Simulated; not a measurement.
The numbers below are computed, except where a source is named.
As+, configuration [Ar] 3d10 4s1.75 4p2.25 (fractional occupations, a model configuration).

Level of theory: Dirac Kohn-Sham, LDA (Slater exchange, Perdew-Zunger correlation), spin-unpolarised, spherical densities, finite nucleus; open shells fill j = l - 1/2 first; Fermi nuclear charge, rms radius 4.0968 fm (a radial shooting solver on a logarithmic mesh with Libxc functionals).

Energy parts (Ry):
total: -4514.87549
kinetic: 4615.09414
electron-nucleus: -10881.92593
Hartree: 1912.57893
exchange-correlation: -160.62263

Orbitals (lengths in bohr, moments of r in powers of bohr; <r^-3> diverges for s and p1/2; r(max) is where P^2 peaks):
orbital  occ.  eigenvalue (Ry)   <1/r>   r(max)     <r^2>  <r^-3>
1s1/2       2        -860.3083   33.42  0.02978  0.002793       -
2s1/2       2        -109.7904   7.404   0.1704   0.04858       -
2p1/2       2        -98.27347   7.375   0.1342   0.03752       -
2p3/2       4        -95.59156   7.161   0.1373   0.03900    1063
3s1/2       2        -14.66239   2.392   0.5223    0.4143       -
3p1/2       2        -10.79178   2.271   0.5153    0.4387       -
3p3/2       4        -10.42157   2.219   0.5239    0.4541   147.9
3d3/2       4         -3.77406   1.918   0.4734    0.5755   17.34
3d5/2       6         -3.72028   1.904   0.4762    0.5837   16.82
4s1/2    1.75         -1.74443  0.7081    1.585     3.985       -
4p1/2       2         -1.02017  0.5750    1.866     5.980       -
4p3/2    0.25         -0.99459  0.5643    1.899     6.180   10.27

The highest occupied level is 4p3/2 at -13.532 eV. Summed over all electrons, <r^2> = 30.14 bohr^2, which gives a Langevin (diamagnetic) susceptibility term of -23.9 x 10^-6 cm^3/mol.

The calculation behind this took 0.11 s of wall time on one thread (processor not recorded).
